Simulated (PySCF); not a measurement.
# Finite-field polarisability of Se(2+) (selenium, charge +2)

[Ar] 3d10 4s2 4p2, high-spin 3P determinant. Calculation: PySCF 2.14, in aug-cc-pVTZ-PP with one added diffuse shell each of s, d, f type with ECP10MDF (7s5p5d3f, 68 functions); a scalar-relativistic core potential. Frozen: 3s2 3p6 3d10. Energy changes in a uniform field (μhartree):

```csv
axis,F (au),HF,MP2,CCSD,CCSD(T)
x,0.0046,-101.665,-99.669,-99.326,-99.281
x,0.0092,-406.690,-398.709,-397.334,-397.151
y,0.0046,-101.176,-99.524,-99.172,-99.142
y,0.0092,-404.781,-398.177,-396.763,-396.644
```

By symmetry the remaining axis equals y.

(1) Derive α along x at CCSD(T) from the two fields.

(2) And the mean polarisability at each level?

## Answers

(1) With ΔE = −αF²/2 − γF⁴/24, α = −(16 ΔE(F) − ΔE(2F))/(6F²) = 9.384 bohr³.

(2) The components xx, yy, zz at CCSD(T) are 9.384, 9.370, 9.370, the third axis being equal by symmetry to one of the two computed. Means: HF 9.578, MP2 9.411, CCSD 9.378, CCSD(T) 9.375 bohr³.
